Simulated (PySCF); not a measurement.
# Finite-field polarisability of Po (polonium, neutral)

[Xe] 4f14 5d10 6s2 6p4, high-spin 3P determinant. Computed with PySCF 2.14 in x2c-TZVPPall with one added diffuse shell each of s, p, d, f type (12s8p7d4f, 99 functions), with the spin-free X2C one-electron Hamiltonian (Gaussian nucleus). Frozen: [Xe] 4f14 5d10. Energy changes in a uniform field (μhartree):

```
axis  F (au)        HF       MP2      CCSD   CCSD(T)
   x  0.0022   -99.332  -101.812  -101.820  -102.294
   x  0.0044  -397.541  -407.482  -407.517  -409.420
   y   0.002   -99.757  -102.548  -102.388  -103.094
   y   0.004  -399.307  -410.498  -409.867  -412.700
   z  0.0022   -99.332  -101.812  -101.820  -102.294
   z  0.0044  -397.542  -407.483  -407.517  -409.421
```

Q: Derive α along x at CCSD(T) from the two fields.

A: With ΔE = −αF²/2 − γF⁴/24, α = −(16 ΔE(F) − ΔE(2F))/(6F²) = 42.26 bohr³.

Q: And the mean polarisability at each level?

A: HF 43.98, MP2 45.13, CCSD 45.10, CCSD(T) 45.35 bohr³. Reference: 44 ± 4 bohr³ (recommended; Schwerdtfeger and Nagle, table of static dipole polarizabilities (2023 update)).

Spin-orbit coupling is strong in this species (close to jj coupling), so the high-spin LS determinant is a model state, not a physical level.
